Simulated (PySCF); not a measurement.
How methods differ on the ionisation energy of Po

Po [Xe] 4f14 5d10 6s2 6p4 (3P) → Po⁺ [Xe] 4f14 5d10 6s2 6p3 (4S), as a difference of total energies. All numbers are calculated (PySCF 2.14, a scalar-relativistic core potential, in def2-TZVP with the def2 core potential (60 electrons)). Correlated levels: valence: 5s2 5p6 5d10 frozen. The calculations carry no spin-orbit coupling.

Q: Order these methods by the ionisation energy they give, lowest first.
A. BP86
B. UHF
C. MP2 (valence)
D. SCS-MP2 (valence)

A: B (7.259 eV), C (7.865 eV), D (7.922 eV), A (8.492 eV).

Spin-orbit coupling is strong in these open shells (close to jj coupling). The scalar numbers leave it out and a first-order estimate fails, so it can dominate the gap to the real levels.

Errors of the correlated levels include the incompleteness of this basis and the frozen core.

For comparison: 8.418 eV (measured; NIST Atomic Spectra Database, ionization energies).
